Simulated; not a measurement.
Input:

Input:
```yaml
crystal:
  periodic: [false, false, false]
  atoms:
    - {symbol: Zn, position_ang: [0.29259555, -0.11009068, -0.18130292]}
    - {symbol: F, position_ang: [-0.68410736, 1.40534720, -0.75680500]}
    - {symbol: F, position_ang: [-0.29121115, -1.03837828, 1.36114807]}
basis:
  gaussian:
    orbitals: def2-TZVPD
hamiltonian:
  xc: {name: B3LYP}
total_charge: -1
magnetization: {spin_polarized: true, initial_magnetization: 1}
output: {forces: true}
```

### Question
What final total energy does it print?

### Answer
-1979.32564 Eh (B3LYP/def2-TZVPD). The basis has 131 functions.

The spin state was set by rule; other spins were not relaxed.
